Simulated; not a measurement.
**Strength of the C–Sn bond: C4H4Sn → C2H3Sn + C2H**

Species: C4H4Sn `C#[C][SnH2][C]#C`, singlet; C2H3Sn `C#[C][SnH2]`, doublet; C2H `[C]#C`, doublet. 

Shapes, held fixed at every level: PBE0-D4/def2-TZVP. Programs: an electronic-structure code. The zero-point and thermal change to 298 K, harmonic and unscaled (PBE0-D4/def2-TZVP), is -10.8 kJ/mol.

(1) Estimate ΔH(298 K) of this reaction.

## Answers

(1) B2PLYP/def2-TZVPP gives ΔH(298 K) = +443.4 kJ/mol; the levels span +324.0 to +483.2. The median of the levels is +436.5. Hartree–Fock misses the correlation of the pair that is broken and comes out low. No measured value is set beside it here. Spin contamination: C2H (⟨S²⟩ up to 1.11). Open shells run unrestricted. For atoms past krypton def2 sets carry core potentials with scalar relativity. Outer-core shells of Sn are correlated, in sets that cover them unevenly. Core time is wall time times threads, on shared x86 and Arm servers, and rough.

```
                level                    kind  ΔH(298 K) (kJ/mol) core time (sum over the molecules)
        HF/def2-TZVPP            Hartree–Fock              +324.0                                  –
     SPW92/def2-TZVPP                     LDA              +483.2                              8.5 s
 r2SCAN-D4/def2-TZVPP                meta-GGA              +421.2                               34 s
  B3LYP-D4/def2-TZVPP           global hybrid              +434.4                               26 s
   PBE0-D4/def2-TZVPP           global hybrid              +438.6                               17 s
r2SCAN0-D4/def2-TZVPP           global hybrid              +421.1                               34 s
   wB97X-V/def2-TZVPP  range-separated hybrid              +461.8                               58 s
    B2PLYP/def2-TZVPP           double hybrid              +443.4                               34 s
```

Time and hardware: 27 timed runs behind this (inputs of 3 to 9 atoms) took 0.75 s to 2.2 min of wall time each (median 4.1 s), on 2 to 4 threads of Arm Neoverse V1 (where recorded). Of these: PBE0-D4/def2-TZVPP single point (3 runs), 0.75 to 3.5 s each; r2SCAN-D4/def2-TZVPP single point (3 runs), 1.8 to 7.5 s each; r2SCAN0-D4/def2-TZVPP single point (3 runs), 1.7 to 7 s each; PBE0-D4/def2-TZVP vibrational analysis (3 runs), 5.5 s to 2 min each. This isn't a like-for-like benchmark. Some hosts were shared, so the times are rough. The program was a development build.
